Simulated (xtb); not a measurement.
The aim was a calculation of HO (SMILES [OH]), doublet, geometry from GFN2-xTB, atoms displaced at random by about 0.06 Å a coordinate with GFN2-xTB run with xtb.

Input for xtb:
```
$ xtb mol.xyz --gfn 2 --chrg 0 --uhf 1 --opt --iterations 3 --json

# file mol.xyz
2

O      0.00616346    -0.03010228    -0.15892990
H      0.09397023     0.01571310     0.74275347
```

It wrote (shortened):

```
          :  max. iterations                     3          :
          :  Hamiltonian                  GFN2-xTB          :
          :  restarted?                      false          :
          :  GBSA solvation                  false          :
          :  PC potential                    false          :
          :  electronic temp.          300.0000000     K    :
          :  accuracy                    1.0000000          :
          :  -> integral cutoff          0.2500000E+02      :
          :  -> integral neglect         0.1000000E-07      :
          :  -> SCF convergence          0.1000000E-05 Eh   :
          :  -> wf. convergence          0.1000000E-03 e    :
          :  Broyden damping             0.4000000          :
          :  net charge                          0          :
          :  unpaired electrons                  1          :
          ...................................................

 iter      E             dE          RMSdq      gap      omega  full diag
   1     -4.4526642 -0.445266E+01  0.392E+00   19.91       0.0  T
   2     -4.4527092 -0.450131E-04  0.238E+00   19.92       1.0  T
   3     -4.4527469 -0.377205E-04  0.921E-02   19.92       1.0  T

   *** convergence criteria cannot be satisfied within 3 iterations ***

         #    Occupation            Energy/Eh            Energy/eV
      -------------------------------------------------------------
         1        2.0000           -0.7126713             -19.3928
         2        2.0000           -0.5864416             -15.9579
         3        1.5000           -0.5022443             -13.6668
         4        1.5000           -0.5022443             -13.6668 (HOMO)
         5                          0.2296716               6.2497 (LUMO)
      -------------------------------------------------------------
                  HL-Gap            0.7319159 Eh           19.9164 eV
             Fermi-level           -0.3192653 Eh           -8.6877 eV
ERROR STOP

Error termination. Backtrace:

########################################################################
[ERROR] Program stopped due to fatal error
-3- Single point calculation terminated
-2- xtb_calculator_singlepoint: Electronic structure method terminated
-1- scf: Self consistent charge iterator did not converge
########################################################################

abnormal termination of xtb
```

### Question
Diagnose this run.

### Answer
--iterations 3 is too few SCF cycles. The run doesn't converge: `-1- scf: Self consistent charge iterator did not converge`. Mend: leave the default.
```diff
-$ xtb mol.xyz --gfn 2 --chrg 0 --uhf 1 --opt --iterations 3 --json
+$ xtb mol.xyz --gfn 2 --chrg 0 --uhf 1 --opt --json
```
The mended run converges to -4.42837 Eh.
